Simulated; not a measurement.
The cluster SiC₄, relaxed as a singlet with RKS r2SCAN-D4/def2-SVP, starting from the GFN1-xTB geometry. Force threshold 0.02 eV/Å.

Another isomer (singlet) lies 0.62 eV lower at PBE0-D4/def2-TZVP; other spin states weren't run for this one.

Start:

```xyz
5

Si    0.8504    0.8023    0.4502
C    -0.7651    0.1544    1.4604
C    -0.8424   -0.4316    0.3283
C    -0.1492   -0.5041   -0.8530
C     0.9063   -0.0210   -1.3859
```

| step | energy (eV) | largest force component (eV/Å) | SCF passes |
| --- | --- | --- | --- |
| 1 | -12008.3840 | 1.095 | 20 |
| 2 | -12008.5159 | 0.723 | 20 |
| 3 | -12008.6123 | 1.001 | 26 |
| 4 | -12008.6387 | 0.255 | 20 |
| 5 | -12008.6411 | 0.017 | 21 |

Force components are those of the run's own axes.

End:

```xyz
5

Si    0.814    0.768    0.431
C    -0.867    0.124    1.548
C    -0.789   -0.378    0.364
C    -0.089   -0.451   -0.828
C     0.931   -0.064   -1.514
```

By distances, no bond broke or formed. The bond that changes most is Si1–C4, from 2.10 to 1.97 Å (atoms count from 1).

No frequencies were taken in this run, so the end may be a saddle point.

Run time 1.9 s (4 threads of Intel Xeon 6975P-C on a shared host).
